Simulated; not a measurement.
A set of 12 reactions (group exchange), with CCSD(T)/CBS values in kJ/mol:

```json
{"reaction": "`CB(O)C(=N)S` + `CCO` → `CB(C)O` + `N=C(S)CO`", "ΔE": "-19.0"}
{"reaction": "`O=[C]([SiH3])[GaH2]` + `FC[TeH]` → `FC([SiH3])[TeH]` + `O=[CH][GaH2]`", "ΔE": "-0.1"}
{"reaction": "`F[Si](Cl)(Cl)O[SiH3]` + `[SiH3]CI` → `[SiH3]C([SiH3])I` + `O[Si](F)(Cl)Cl`", "ΔE": "98.0"}
{"reaction": "`C#[C][SnH2][O]C` + `NCS` → `C[O][SnH3]` + `C#CSCN`", "ΔE": "36.3"}
{"reaction": "`C[C@H]1CC[C@@H](O)CC1` + CH₄ → `C[C@H]1CC[C@@H](C)CC1` + H₂O", "ΔE": "-28.9"}
{"reaction": "`C=C(S)[SeH]` + `C[CH2][AlH2]` → `C[CH2][AlH][SeH]` + `C=CS`", "ΔE": "-175.7"}
{"reaction": "`CC(C)(C)[CH2][Sn]([F])([F])[F]` + `C[SiH](F)F` → `CC(C)(C)C[Si](C)(F)F` + `[F][SnH]([F])[F]`", "ΔE": "17.5"}
{"reaction": "`C=C(S)[SeH]` + `[CH3][In]([SH])[Cl]` → `[CH3][In]([Cl])[SeH]` + `C=C(S)S`", "ΔE": "-17.3"}
{"reaction": "`[NH2][Zn][CH2]O` + BH₃ → `[BH2][Zn][NH2]` + CH₃OH", "ΔE": "-21.8"}
{"reaction": "`[ZnH][SiH]1[SiH2][Te]1` + `CC(C)Cl` → `C[CH](Cl)[ZnH]` + `C[SiH]1[SiH2][Te]1`", "ΔE": "42.8"}
{"reaction": "`O[SiH2]C[SiH2]Cl` + CH₄ → `C[SiH2]C[SiH2]Cl` + H₂O", "ΔE": "94.2"}
{"reaction": "`C[SiH2]OCN` + `[AlH3]` → `NCO[SiH2][AlH2]` + CH₄", "ΔE": "-10.8"}
```

Isolated molecules relaxed with PBE0-D4/def2-TZVP; ΔE leaves out vibrations. CCSD(T)/CBS is the MP2 limit (def2-TZVPP, def2-QZVPP) plus CCSD(T) − MP2 in def2-TZVPP, frozen cores. This one scheme is used for every species. DFT in def2-TZVPP. B3LYP here is the variant with VWN-RPA as its local correlation; programs differ in this. Elements past krypton have def2 core potentials. For Ga, I, In, Se, Sn, Te outer-core shells are correlated without core-valence functions, which leaves a few kJ/mol of doubt a bond. Scalar relativity is left out up to krypton. One conformer a species, not always the lowest.

Problem. Give the mean, mean absolute and largest difference (level minus CCSD(T)/CBS, kJ/mol) for: r2SCAN-D4, PBE0-D4, B2PLYP, r2SCAN, PBE0, B3LYP, HF/def2-TZVPP, MP2/def2-TZVPP, SCS-MP2/def2-TZVPP, CCSD/def2-TZVPP, CCSD(T)/def2-TZVPP, SCS-MP2/def2-QZVPP, HF/CBS(def2), MP2/CBS(def2). (Best estimate.)

Solution. Computed: 
```tsv
level	mean	mean absolute	largest
r2SCAN-D4	-3.5	7.4	-26.6
PBE0-D4	-4.7	7.0	-23.6
B2PLYP	0.9	4.7	-12.2
r2SCAN	-3.3	7.6	-26.3
PBE0	-4.1	7.2	-22.6
B3LYP	0.4	7.3	-19.2
HF/def2-TZVPP	5.3	10.3	33.2
MP2/def2-TZVPP	0.7	3.9	6.6
SCS-MP2/def2-TZVPP	2.8	3.7	8.3
CCSD/def2-TZVPP	1.3	2.5	6.4
CCSD(T)/def2-TZVPP	0.8	1.9	4.3
SCS-MP2/def2-QZVPP	2.5	3.5	7.1
HF/CBS(def2)	5.7	10.4	35.8
MP2/CBS(def2)	-0.1	3.8	-7.0
```

The largest T1 diagnostic in the set is 0.018, for `O=[C]([SiH3])[GaH2]` (customary mark 0.02).

CCSD(T)/CBS is a level of theory with its own doubt, and the functionals carry their triple-zeta basis error, so these figures describe this set and don't rank the functionals.

Wall-clock times of runs on species here (3 to 24 atoms): PBE0-D4/def2-TZVPP single point (44 runs), 0.2 to 20 s each on 2 to 6 threads, plus one NVIDIA H100 GPU for 5 of the runs; r2SCAN-D4/def2-TZVPP single point (44 runs), 0.45 to 15 s each on 2 to 6 threads, plus one NVIDIA H100 GPU for 5 of the runs; CCSD(T)/def2-QZVPP single point (6 runs), 1.4 s to 5.6 min each on 2 to 4 threads; PBE0-D4/def2-TZVP relaxation (44 runs), 0.8 s to 3.5 min each on 2 to 6 threads, plus one NVIDIA H100 GPU for 5 of the runs; CCSD(T)/def2-TZVPP single point (40 runs), 0.3 s to 6.8 min each on 2 to 6 threads, plus one NVIDIA H100 GPU for 6 of the runs; PBE0-D4/def2-TZVP vibrational analysis (34 runs), 0.8 s to 3.4 min each on 2 to 4 threads. They ran on various AMD EPYC, Arm Neoverse and Intel Xeon processors (where recorded). Some hosts and some GPUs were shared, so the times are rough. The program was a development build.
